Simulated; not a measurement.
A set of 12 reactions (group exchange), with CCSD(T)/CBS values in kJ/mol:

| reaction | ΔE |
| --- | --- |
| `[OH][AlH][BH][SeH]` + `BB` → `BBB[SeH]` + `[OH][AlH2]` | -19.5 |
| `[OH][SnH2][O][SiH3]` + `O=CNCF` → `O=C[NH][SnH2][OH]` + `FCO[SiH3]` | 28.3 |
| `[GeH3][SeH]` + `FCCl` → `Cl[CH2][GeH2][SeH]` + H–F | -73.8 |
| `N[SiH](S)Cl` + `[GaH3]` → `N[SiH](S)[GaH2]` + HCl | 89.2 |
| `FCO[SiH2]F` + `CBC=O` → `O=CB[SiH2]F` + `COCF` | 213.9 |
| `[SiH3][SiH2][O][SnH3]` + `OBF` → `OB(F)[SiH3]` + `[SiH3][O][SnH3]` | 23.7 |
| `[SiH3]N[SiH2]Cl` + `C[SiH2]N` → `N[SiH2]C[SiH2]Cl` + `N[SiH3]` | 60.8 |
| `CSBS` + `CC` → `CCBS` + CH₃SH | 82.3 |
| `C#CC(=O)O` + `C=COC` → `C#CCOC=C` + `O=CO` | 1.8 |
| `C[O][GeH]([SH])[Cl]` + `C=C=COC` → `C[O][GeH]([Cl])[O]C` + `C=C=CS` | -7.8 |
| `C[Te]BF` + `CC` → `CC[Te]C` + `BF` | 90.3 |
| `[GeH3][SeH]` + `[Cl][SnH3]` → `[Cl][SnH2][SeH]` + GeH₄ | -31.6 |

Program: an electronic-structure code. Geometries: PBE0-D4/def2-TZVP. ΔE: electronic, gas phase. CCSD(T)/CBS adds triple-zeta CCSD(T) − MP2 to the extrapolated MP2 energy (def2 sets, frozen cores). This one scheme is used for every species. DFT in def2-TZVPP. def2 core potentials past Kr. For Ga, Ge, Se, Sn, Te outer-core shells are correlated without core-valence functions, which leaves a few kJ/mol of doubt a bond. Scalar relativity is left out up to krypton. Each species was taken in one conformer, which may not be the lowest. Close contacts that the SMILES don't draw, and that count in the energies: Ga···S 2.70 Å in `N[SiH](S)[GaH2]`; B···O 1.95 Å in `O=CB[SiH2]F`.

Q: Give the mean, mean absolute and largest difference (level minus CCSD(T)/CBS, kJ/mol) for: PBE0-D4, ωB97M-V, PBE, r2SCAN, PBE0, HF/def2-TZVPP, MP2/def2-TZVPP, SCS-MP2/def2-TZVPP, CCSD(T)/def2-TZVPP, HF/def2-QZVPP, MP2/def2-QZVPP, HF/CBS(def2), MP2/CBS(def2), CCSD/CBS(def2). (An estimate is asked.)

A: Computed: 
```tsv
level	mean	mean absolute	largest
PBE0-D4	1.5	7.0	-15.3
ωB97M-V	2.4	4.8	16.5
PBE	1.1	11.0	-32.0
r2SCAN	3.3	7.5	23.2
PBE0	2.7	7.3	21.0
HF/def2-TZVPP	10.1	13.9	44.0
MP2/def2-TZVPP	1.2	3.2	-7.3
SCS-MP2/def2-TZVPP	2.3	4.0	11.8
CCSD(T)/def2-TZVPP	0.9	2.3	9.3
HF/def2-QZVPP	10.3	14.8	46.1
MP2/def2-QZVPP	0.7	3.5	-10.5
HF/CBS(def2)	10.3	14.9	46.3
MP2/CBS(def2)	0.3	4.1	-13.4
CCSD/CBS(def2)	1.1	2.5	8.3
```

The largest T1 diagnostic in the set is 0.019, for `O=CB[SiH2]F` (customary mark 0.02).

CCSD(T)/CBS is a level of theory with its own doubt, and the functionals carry their triple-zeta basis error, so these figures describe this set and don't rank the functionals.

Wall-clock times of runs on species here (2 to 13 atoms): PBE0-D4/def2-TZVPP single point (46 runs), 0.15 to 7 s each on 2 to 4 threads, plus one NVIDIA H100 GPU for one of the runs; wB97M-V/def2-TZVPP single point (46 runs), 0.55 to 29 s each on 2 to 4 threads, plus one NVIDIA H100 GPU for one of the runs; CCSD(T)/def2-QZVPP single point (13 runs), 0.75 s to 8 min each on 2 to 4 threads, plus one NVIDIA H100 GPU for one of the runs; PBE0-D4/def2-TZVP vibrational analysis (39 runs), 1.2 s to 5.1 min each on 2 to 4 threads, plus one NVIDIA H100 GPU for one of the runs. They ran on various AMD EPYC, Arm Neoverse and Intel Xeon processors (where recorded). Some hosts and some GPUs were shared, so the times are rough. The program was a development build.
